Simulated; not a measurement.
Consider the ligand exchange at the Sn–O bond: `SC[O][SnH3]` + HBr → `[Br][SnH3]` + `OCS`.

Gas-phase electronic energies from the program, PBE0-D4/def2-TZVP geometries. CCSD(T)/CBS is the MP2 limit (def2-TZVPP, def2-QZVPP) plus CCSD(T) − MP2 in def2-TZVPP, frozen cores. Functionals use def2-TZVPP. B3LYP here is the variant with VWN-RPA as its local correlation; programs differ in this. def2 core potentials past Kr. For Br, Sn outer-core shells are correlated without core-valence functions, which leaves a few kJ/mol of doubt a bond. Scalar relativity is left out up to krypton. One conformer a species, not always the lowest.

`SC[O][SnH3]`:

```xyz
10

S     0.735    1.488    1.091
C     0.592    1.023   -0.670
O    -0.392    0.100   -0.947
Sn   -0.570   -1.513    0.206
H    -0.470    2.074    1.185
H     0.403    1.930   -1.250
H     1.603    0.664   -0.913
H    -1.557   -1.157    1.545
H    -1.342   -2.577   -0.877
H     0.998   -2.031    0.630
```

HBr:

Cartesian coordinates in Å:
```
Br -0.305 -0.624 -0.146
H 0.305 0.624 0.146
```

`[Br][SnH3]`:

Z-matrix (Å, degrees):
```
Sn
Br 1 2.483
H 1 1.700 2 106.4
H 1 1.700 2 106.4 3 -120.0
H 1 1.700 2 106.4 3 120.0
```

`OCS`:

Z-matrix (Å, degrees):
```
C
S 1 1.793
O 1 1.405 2 110.6
H 1 1.095 2 109.2 3 123.4
H 1 1.097 2 104.5 3 -120.8
H 2 1.343 1 96.4 3 -70.0
H 3 0.962 1 108.1 2 177.5
```

(1) Is it downhill or uphill in electronic energy at CCSD(T)/CBS, and by how much? (Estimate.)

(2) What do these levels give: PBE0-D4, ωB97X-V, B3LYP, CCSD/def2-TZVPP, HF/def2-QZVPP, MP2/CBS(def2)? (Best estimate.)

Largest T1 diagnostic among the species: 0.014.

Answers

(1) The program gave: Downhill: ΔE = -67.8 kJ/mol.

(2) The program gave: PBE0-D4 -73.8, ωB97X-V -69.4, B3LYP -75.3, CCSD/def2-TZVPP -68.7, HF/def2-QZVPP -93.1, MP2/CBS(def2) -68.8 kJ/mol.

From PBE to PBE0 (25 % exact exchange), in def2-TZVPP and without D4, ΔE moves by −8.7 kJ/mol. The D4 term adds +8.7 kJ/mol with B3LYP and +4.8 kJ/mol with PBE0; it sums over pairs of atoms, weighted by their polarisabilities, and B3LYP, whose exchange is more repulsive, gets the larger term.

Wall-clock times of runs on species here (2 to 10 atoms): PBE0-D4/def2-TZVPP single point (4 runs), 0.5 to 2.9 s each on 2 to 4 threads; wB97X-V/def2-TZVPP single point (4 runs), 1.1 to 8 s each on 2 to 4 threads; CCSD(T)/def2-QZVPP single point, 6.5 s on 2 threads; PBE0-D4/def2-TZVP relaxation (4 runs), 2.5 to 28 s each on 2 to 4 threads; CCSD(T)/def2-TZVPP single point (4 runs), 0.89 s to 2.9 min each on 2 to 4 threads; PBE0-D4/def2-TZVP vibrational analysis (3 runs), 3.5 to 35 s each on 2 threads. They ran on various AMD EPYC, Arm Neoverse and Intel Xeon processors (where recorded). Some hosts were shared, so the times are rough. The program was a development build.
